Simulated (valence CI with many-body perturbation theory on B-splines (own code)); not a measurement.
Run record, Rf LXXIII

Computed by relativistic CI+MBPT: four valence electrons over a frozen Dirac-Fock core [Ar] 3d10, a basis of 6 s, 6 p, 5 d, 3 f, 1 g functions for each j, with the one-electron correlation potential Σ1 (second order), the two-electron term Σ2, the three-electron term Σ3, Breit, model QED; selected single and double excitations, second order for the rest, scaled by the run's own slope (own B-spline code, finite nucleus).

Command, and the settings that its task file holds:

```sh
python run_cv.py task.json out
```

```
atom Rf  Z=104  mass_number=267  rms_radius_fm=5.9532
core [Ar] 3d10
valence 4s2 4p2
avg = 1
basis = S
breit = 1
cap = 10000
capref = 1200
cscale = 1
de = 0.0
dress = 0
eps = 2e-08
extrap = 1
h = 0.27
hh = 1
l2 = 3
lcore = 6
maxit = 60
n2 = 5
natural = 1
nlev = 20
nno = [3, 3, 3, 2, 1]
nroot = 26
nsp = [3, 3, 2, 1, 0]
pt2 = 1
qed = 1
rpa = 1
s1 = 1
s2 = 1
s3 = 1
screen = 0
tol = 2e-05
whole = 1
```

It took 24 s on 1 thread of Arm Neoverse V2, on a shared host.

Log. The first blocks belong to the next ion, which gives the ionisation energy. Fields: 2J, parity (1 odd), roots, reference size, generating configurations, candidates as configurations/state functions, variational space P, stored matrix elements, Davidson steps; e2 is the range of second-order energies in hartree. The first line gives the box (bohr), its intervals, the orbitals and the steps of their self-consistent field. Window is the range of levels sought, series limit the energy at which the first omitted orbital would enter, core excitation an estimate of the first excitation out of the core, left out the lowest levels not solved, and shifts from estimates the range by which levels moved from their first estimate, all in cm⁻¹.

```
rmax 1.6 intervals 54 orbitals 36 references ['4s2 4p2', '4s2 4p 4d', '4s 4p3', '4s2 4p 4f', '4s2 4d2'] scf 3 t 1.1
2J=1 par=1 roots 2 ref 23 generators 3 cand 905/1322 P 558/834 nnz 0 it 0
2J=1 par=1 roots 2 ref 23 generators 7 cand 812/1213 P 653/961 nnz 0 it 0
   second order: generators 9 cand 717/1086 e2 -0.00000 -0.00000
reference levels 428, estimated 101, window 11406841 1/cm; series limit 24659592, core excitation 28767159
2J=0 par=0 roots 3 ref 22 generators 9 cand 1542/2584 P 1753/2717 nnz 6.4e+05 it 3
2J=0 par=0 roots 3 ref 22 generators 12 cand 1673/3000 P 1969/3119 nnz 8.2e+05 it 4
   second order: generators 18 cand 3394/6608 e2 -0.00002 -0.00000
2J=2 par=0 roots 3 ref 35 generators 4 cand 2064/8488 P 1130/3543 nnz 1.4e+06 it 4
2J=2 par=0 roots 3 ref 35 generators 9 cand 3506/16062 P 1830/6434 nnz 4.6e+06 it 4
   second order: generators 12 cand 3045/14748 e2 -0.00002 -0.00001
2J=4 par=0 roots 6 ref 55 generators 9 cand 3297/16683 P 1194/3574 nnz 1.3e+06 it 4
2J=4 par=0 roots 6 ref 55 generators 18 cand 4861/30330 P 2514/9999 nnz 8.7e+06 it 5
   second order: generators 35 cand 4866/34957 e2 -0.00005 -0.00001
2J=4 par=1 roots 7 ref 57 generators 9 cand 3241/17884 P 1124/3572 nnz 1.4e+06 it 5
2J=4 par=1 roots 7 ref 57 generators 20 cand 4897/31067 P 2470/9990 nnz 8.8e+06 it 7
   second order: generators 28 cand 4666/33009 e2 -0.00003 -0.00001
2J=2 par=1 roots 5 ref 44 generators 10 cand 3468/14344 P 1279/3557 nnz 1.4e+06 it 4
2J=2 par=1 roots 5 ref 44 generators 18 cand 3915/18646 P 2206/7030 nnz 4.6e+06 it 5
   second order: generators 23 cand 4118/20753 e2 -0.00002 -0.00001
2J=6 par=1 roots 4 ref 53 generators 8 cand 3547/20955 P 1173/3570 nnz 1.3e+06 it 4
2J=6 par=1 roots 4 ref 53 generators 18 cand 4491/30084 P 2429/9996 nnz 8.7e+06 it 5
   second order: generators 26 cand 4376/33778 e2 -0.00003 -0.00002
2J=6 par=0 roots 4 ref 40 generators 6 cand 3456/20450 P 973/3545 nnz 1.4e+06 it 4
2J=6 par=0 roots 4 ref 40 generators 15 cand 4890/34179 P 2219/9996 nnz 9e+06 it 5
   second order: generators 29 cand 5121/38998 e2 -0.00007 -0.00002
2J=8 par=0 roots 2 ref 31 generators 4 cand 2549/15173 P 1101/3538 nnz 1.4e+06 it 4
2J=8 par=0 roots 2 ref 31 generators 11 cand 4244/29721 P 1954/7886 nnz 6e+06 it 5
   second order: generators 22 cand 4700/35061 e2 -0.00004 -0.00002
2J=0 par=1 roots 2 ref 16 generators 5 cand 2061/3430 P 1503/2335 nnz 0 it 4
2J=0 par=1 roots 2 ref 16 generators 9 cand 2781/5217 P 1774/2763 nnz 7e+05 it 5
   second order: generators 13 cand 3101/5710 e2 -0.00001 -0.00001
2J=8 par=1 roots 1 ref 37 generators 3 cand 2399/14053 P 906/3545 nnz 1.6e+06 it 4
2J=8 par=1 roots 1 ref 37 generators 5 cand 2899/18382 P 1101/4542 nnz 2.6e+06 it 5
   second order: generators 11 cand 4835/32324 e2 -0.00003 -0.00003
left out: unestimated 16510585, estimated 12289839, shifts from estimates -0 to 62
operators 1.6
```

The Davidson iterations converged.

No measured spectrum was set against this ion. As an estimate, large intervals hold to a few tenths of a per cent, small ones and those within an open d or f shell to about a per cent.

* Valence energy: -931.7275 hartree
* Ionisation energy: 6101.5 eV (NIST: 6100 ± 70 eV (theoretical))
* Reference configurations for the orbitals: 4s2 4p2, 4s2 4p 4d, 4s 4p3, 4s2 4p 4f, 4s2 4d2
* Radial orbitals: 36
* Box radius: 1.57 bohr
* Largest variational space: 9999
* Lowest levels: (4s^2 4p1/2^2) J=0 0.0, (4s^2 4p1/2 4p3/2) J=1 611.1, (4s^2 4p1/2 4p3/2) J=2 617.7, (4s 4p1/2^2 4p3/2) J=2 796.8, (4s 4p1/2^2 4p3/2) J=1 819.4, (4s^2 4p1/2 4d3/2) J=2 874.5, (4s^2 4p1/2 4d3/2) J=1 906.4, (4s^2 4p1/2 4d5/2) J=2 1008.9, (4s^2 4p1/2 4d5/2) J=3 1011.0, (4s 4p1/2^2 4d3/2) J=1 1062.2, (4s 4p1/2^2 4d3/2) J=2 1069.0, (4s 4p1/2^2 4d5/2) J=3 1192.3, (4s 4p1/2^2 4d5/2) J=2 1205.5, (4s^2 4p3/2^2) J=2 1234.0 eV

Levels are named by their leading jj configuration (3d3/2^4 stands for four electrons in 3d with j = 3/2), which in mixed levels can hold well under half, so a name can repeat and another be missing.
